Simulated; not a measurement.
Valence configurations of Db IV (all share [Rn]). Method: scalar-relativistic Kohn-Sham, PBE, spin-polarised, spherical densities, finite nucleus; open shells are filled with parallel spins first (spin-orbit coupling, left out, can overturn this in heavy ions); Fermi nuclear charge, rms radius 5.96 fm (estimated from 0.836 A^(1/3) + 0.57 fm); computed with a radial shooting solver on a logarithmic mesh with Libxc functionals. Energies are relative to 5f14 6d2; eigenvalues in eV for spin up.

valence	E (eV)	moment (Bohr magnetons)	e(5f)	e(6d)	e(7p)	e(7s)
5f14 6d1 7s1	-0.906	2	-52.827	-29.332	-	-30.124
5f14 6d2	0.000	2	-50.741	-28.006	-	-
5f14 6d1 7p1	8.675	2	-54.646	-30.600	-21.522	-
5f13.5 6d1.5 7s0.5 7p0.5	16.114	3	-56.846	-31.018	-21.365	-31.232
5f13.5 6d2 7p0.5	16.249	3	-55.769	-30.342	-20.966	-
5f13 6d2 7s1	24.131	4	-59.054	-31.364	-	-31.300
5f13 6d2 7p1	34.250	4	-60.855	-32.670	-22.141	-
5f13.5 7p2.5	36.630	3	-63.623	-	-24.330	-
5f12.5 6d2 7s1.5	39.295	4	-63.329	-32.845	-	-32.078
5f12.5 6d3 7p0.5	42.794	5	-61.953	-32.300	-21.570	-

NIST lists [Rn] 5f14 6d2 as the ground configuration; this level of theory puts 5f14 6d1 7s1 lower, by 0.906 eV. The energies are those of spherical high-spin densities, not of single terms.

Run times: 10 timed runs behind this took 0.45 to 0.48 s of wall time each (median 0.47 s), on one thread (processor not recorded).
